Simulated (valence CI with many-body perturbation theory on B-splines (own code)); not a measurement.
The numbers below are computed, except where a source is named.
**From CI to CI+MBPT in Ds⁷⁰⁺**

Level of theory: configuration interaction combined with many-body perturbation theory (CI+MBPT): four valence electrons over a frozen Dirac-Fock core [Kr], radial functions for each j: 9 s, 9 p, 10 d, 8 f, 5 g, 3 h, 1 i, with the one-electron correlation potential Σ1, the two-electron term Σ2, the three-electron term Σ3, Breit, model QED; selected CI, second order for the rest (own B-spline code, finite nucleus).

No measured spectrum was set against this ion. As an estimate, large intervals hold to a few tenths of a per cent, small ones and those within an open d or f shell to about a per cent. The list stops below the first excitations out of the core. Only levels of the ground parity were solved; by the run's estimate the other parity begins above the list, which can be wrong where configurations are misplaced.

Each rung adds one term. CI alone is the Dirac-Coulomb CI over the frozen core; QED comes last and gives the full result, which names the levels. Energies are above (4d3/2^4) J=0 on the same rung, in eV.

Levels are named by their leading jj configuration (3d3/2^4 stands for four electrons in 3d with j = 3/2), which in mixed levels can hold well under half, so a name can repeat and another be missing.

| Level | CI alone | + Σ1 | + Σ2 | + Σ3 | + Breit | Full |
| --- | --- | --- | --- | --- | --- | --- |
| (4d3/2^3 4d5/2) J=1 | 139.68 | 139.98 | 140.28 | 140.34 | 138.21 | 138.50 |
| (4d3/2^3 4d5/2) J=4 | 149.35 | 149.65 | 149.54 | 149.50 | 146.69 | 146.99 |
| (4d3/2^3 4d5/2) J=2 | 151.70 | 152.00 | 151.97 | 151.96 | 149.54 | 149.84 |
| (4d3/2^3 4d5/2) J=3 | 153.79 | 154.09 | 153.92 | 153.87 | 151.40 | 151.70 |

(1) How does the ionisation energy move along the ladder, and which term matters most?

Results:

(1) CI alone 5302.6, + Σ1 5305.9, + Σ2 5309.2, + Σ3 5309.1, + Breit 5302.9, + QED 5303.2 eV. The largest step is Breit, -6.1 eV. NIST lists 5300 ± 60 eV (theoretical).

The calculation behind this took 3 min of wall time on one thread of AMD EPYC 7571. The host was shared, so the time is rough.
